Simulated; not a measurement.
Results of a calculation; reference values are marked as such.
All-electron atom: Bh2+ in [Rn] 5f14 6d4 7s1. Code: a radial shooting solver on a logarithmic mesh with Libxc functionals. Model: Dirac Kohn-Sham, exchange-only LDA, spin-unpolarised, spherical densities, finite nucleus; open shells are shared between the two j in proportion to 2j + 1; Fermi nuclear charge, rms radius 5.97 fm (estimated from 0.836 A^(1/3) + 0.57 fm). Some entries of the table are withheld. Estimate them.

orbital,occ.,eigenvalue (eV),<r> (bohr)
1s1/2,2,-169142.8,0.01071
2s1/2,2,-33627.11,0.04397
2p1/2,2,-32696.56,0.03456
2p3/2,4,-24315.29,0.04706
3s1/2,2,-8897.107,0.1158
3p1/2,2,-8447.928,0.1075
3p3/2,4,-6443.168,0.1298
3d3/2,4,(1),0.1109
3d5/2,6,(2),0.1171
4s1/2,2,-2478.870,0.2489
4p1/2,2,-2262.879,0.2447
4p3/2,4,-1702.292,0.2862
4d3/2,4,-1363.119,0.2782
4d5/2,6,-1268.309,0.2896
4f5/2,6,(3),0.2697
4f7/2,8,(4),0.2750
5s1/2,2,-620.6914,0.4971
5p1/2,2,-526.8250,0.5075
5p3/2,4,-371.8336,0.5920
5d3/2,4,-234.6695,0.6345
5d5/2,6,-212.2376,0.6616
6s1/2,2,-114.1488,1.055
6p1/2,2,-83.0932,1.145
6p3/2,4,-55.1643,1.395
5f5/2,6,(5),0.8217
5f7/2,8,(6),0.8439
7s1/2,1,-21.9162,2.596
6d3/2,1.6,-21.7460,(7)
6d5/2,2.4,-19.7689,(8)

Answer. 
(1) 3d3/2 eigenvalue (eV): -5734.958
(2) 3d5/2 eigenvalue (eV): -5372.766
(3) 4f5/2 eigenvalue (eV): -821.5162
(4) 4f7/2 eigenvalue (eV): -794.1790
(5) 5f5/2 eigenvalue (eV): -55.1177
(6) 5f7/2 eigenvalue (eV): -51.0233
(7) 6d3/2 <r> (bohr): 1.917
(8) 6d5/2 <r> (bohr): 2.041

Cost: the calculation behind this took 0.27 s of wall time on one thread of Arm Neoverse N1. The host was shared with other jobs, which can slow a run.
